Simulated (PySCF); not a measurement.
B(H)3(CO) (CH3BO), SMILES B.[C-]#[O+] (of its parts, which are bonded in the computed structure), neutral, multiplicity 1.

Geometry: PBE-D3(BJ)/def2-TZVP. The isomer is the one that the SMILES or the coordinates give; other isomers of the formula were not compared.

Two levels are set side by side: TDDFT-PBE/def2-SVPD (PySCF) and TDDFT-ωB97X/def2-SVPD (PySCF). Vertical, same geometry. The lowest singlet is HOMO→LUMO 50 %, HOMO−1→LUMO+1 50 % with PBE and HOMO→LUMO 50 %, HOMO−1→LUMO+1 50 % with the other functional; states are paired by order. Differences are taken from unrounded values.

| quantity | TDDFT-PBE |
|---|---|
| lowest singlet excitation (eV) | 5.68 |
| lowest triplet excitation (TDA) (eV) | 5.16 |
| first bright state (f over 0.05) (eV) | 7.81 |
| its oscillator strength | 0.58 |

### Question
These are the TDDFT-PBE values. What does TDDFT-ωB97X give? (An estimate is asked for; the answer gives what the named calculation found.)

### Answer

| quantity | TDDFT-ωB97X | TDDFT-PBE minus TDDFT-ωB97X |
|---|---|---|
| lowest singlet excitation (eV) | 6.50 | -0.83 |
| lowest triplet excitation (TDA) (eV) | 5.92 | -0.76 |
| first bright state (f over 0.05) (eV) | 8.42 | -0.61 |
| its oscillator strength | 0.65 | -0.07 |

A lower first singlet is the usual sign of a functional without exact exchange. Differences between two approximate levels are no errors against the true value.

Rough cost on one machine, each run with all the roots and properties that it gave: TDDFT-ωB97X against TDDFT-PBE about 5 times.
